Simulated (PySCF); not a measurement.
A PySCF script (with the pyscf-properties extension) for the NMR shieldings of SMILES C1=C[CH2][GeH2][C](C=C)=CC1, C8H12Ge, on a GFN2-xTB geometry:

```python
import basis_set_exchange as bse
import numpy as np
from pyscf import gto, dft
from pyscf.prop import nmr

atoms = """
C     2.755512    1.488573   -1.160810
C     2.267689    0.267553   -0.981752
C     1.056127   -0.044663   -0.242354
C     0.759243   -1.326757    0.001360
C    -0.446015   -1.813659    0.752490
C    -1.694460   -1.541182   -0.039609
C    -2.346540   -0.388839    0.012586
C    -1.923119    0.754250    0.873755
Ge   -0.131764    1.427673    0.315220
H     2.258928    2.357713   -0.756290
H     3.666800    1.663591   -1.707165
H     2.799678   -0.586505   -1.388048
H     1.421778   -2.099103   -0.377455
H    -0.504357   -1.301380    1.716739
H    -0.353202   -2.884083    0.940569
H    -2.033427   -2.333834   -0.691332
H    -3.225306   -0.241026   -0.600369
H    -1.863787    0.434293    1.917184
H    -2.652346    1.561862    0.825218
H    -0.303544    2.379672   -0.842496
H     0.483192    2.242795    1.432087
"""
names = dict.fromkeys(["C", "Ge", "H"], "pcSseg-1")
basis = {el: gto.basis.parse(bse.get_basis(n, elements=[el], fmt="nwchem")) for el, n in names.items()}
mol = gto.M(atom=atoms, basis=basis, charge=0, verbose=0)
mf = dft.RKS(mol, xc="PBE0")
mf.grids.level = 2
mf.grids.alignment = dft.numint.BLKSIZE   # the property module wants whole blocks of grid points
mf.conv_tol = 1e-9
mf.kernel()

calc = nmr.RKS(mf)   # GIAO
C = mf.mo_coeff
Co = C[:, mf.mo_occ > 0]
resp = mf.gen_response(singlet=True, hermi=2)
def vind(x):   # induced exchange potential for any number of trial vectors
    d = np.einsum("pi,xij,qj->xpq", C, 2 * x.reshape(-1, C.shape[1], Co.shape[1]), Co, optimize=True)
    return np.einsum("xpq,pi,qj->xij", resp(d - d.transpose(0, 2, 1)), C, Co, optimize=True).ravel()
mo1, _ = nmr.rhf.solve_mo1(calc, with_cphf=vind)
sigma = calc.kernel(mo1)
for i, s in enumerate(sigma):   # ppm
    print("%2d %-2s %9.2f" % (i, mol.atom_pure_symbol(i), np.trace(s) / 3))
```

**Question.** What are the results?

**Answer.** 
```
 0 C      66.94
 1 C      35.26
 2 C      41.38
 3 C      32.09
 4 C     154.68
 5 C      48.37
 6 C      53.45
 7 C     172.10
 8 Ge   1549.00
 9 H      26.35
10 H      26.44
11 H      25.04
12 H      24.74
13 H      28.41
14 H      29.14
15 H      25.59
16 H      25.55
17 H      29.33
18 H      29.86
19 H      27.54
20 H      27.35
```

These numbers come from an equivalent density-fitted implementation of the same equations, which agrees with the script to about 0.01 ppm for H and up to a few tenths of a ppm for heavy atoms, so last digits may differ.

Relativistic effects, spin–orbit coupling among them, are left out; they matter for Ge and for the light atoms bonded to it.

Size and cost of the density-fitted run: 237 basis functions, 110 s wall time on 1 thread of an Arm Neoverse N1, shared host; peak memory 1.1 GiB.
